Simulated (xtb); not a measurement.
xtb was given this input:
```
$ xtb mol.xyz --gfn 2 --chrg -1 --opt vtight --json

# file mol.xyz
6

O      1.80218653    -0.67919822     0.03369579
B      0.63424403    -0.19866368    -0.00810390
O     -0.59959961    -1.10160414    -0.12569805
O      0.26702301     1.19148265     0.06263051
H     -1.36873964    -0.51934315     0.11673420
H     -0.72951377     1.34004218    -0.09624710
```

Problem. Estimate the HOMO-LUMO gap that GFN2-xTB in xtb returns for this input.

Solution. 7.73 eV

Problem. Estimate the total energy at the end of the optimisation that GFN2-xTB returns for this input.

Solution. -14.7515 Eh
